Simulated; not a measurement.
Reactions of CH₆GeSSi, SMILES `[SiH3][C](=S)[GeH3]`.

Isolated molecules relaxed with PBE0-D4/def2-TZVP; ΔE leaves out vibrations. CCSD(T)/CBS is the MP2 limit (def2-TZVPP, def2-QZVPP) plus CCSD(T) − MP2 in def2-TZVPP, frozen cores. This one scheme is used for every species. Functionals use def2-TZVPP. B3LYP here is the variant with VWN-RPA as its local correlation; programs differ in this. Elements past krypton have def2 core potentials. For Ge, In, Sn outer-core shells are correlated without core-valence functions, which leaves a few kJ/mol of doubt a bond. Scalar relativity is left out up to krypton. Each species was taken in one conformer, which may not be the lowest.

| reaction | PBE-D4 (kJ/mol) | B2PLYP (kJ/mol) | ωB97M-V (kJ/mol) | B3LYP-D4 (kJ/mol) |
| --- | --- | --- | --- | --- |
| `[SiH3][C](=S)[GeH3]` + `O[SiH2]S` → `O[SiH2][S][GeH3]` + `[SiH3]C=S` | -57 | -59 | -61 | -59 |
| `[SiH3][C](=S)[GeH3]` + `[F][InH2]` → `[F][InH][GeH3]` + `[SiH3]C=S` | -70 | -72 | -68 | -70 |
| `[SiH3][C](=S)[GeH3]` + `[OH][SnH2][OH]` → `[OH][SnH2][O][SiH3]` + `S=[CH][GeH3]` | -87 | -109 | -106 | -105 |
| `[SiH3][C](=S)[GeH3]` + NH₃ → `NC([SiH3])=S` + GeH₄ | -57 | -47 | -47 | -52 |

Problem. Give the CCSD(T)/CBS values in the same order. (Estimate.)

Solution. The calculation gave: -57, -68, -105, -29 kJ/mol.

Largest T1 diagnostic: 0.018, for `NC([SiH3])=S`.

Wall-clock times of runs on species here (4 to 10 atoms): PBE-D4/def2-TZVPP single point (12 runs), 0.8 to 3.9 s each; PBE0-D4/def2-TZVP vibrational analysis (10 runs), 7.5 s to 3.1 min each. They ran on 2 to 4 threads of various AMD EPYC and Arm Neoverse processors (where recorded). Some hosts were shared, and the program was a development build.
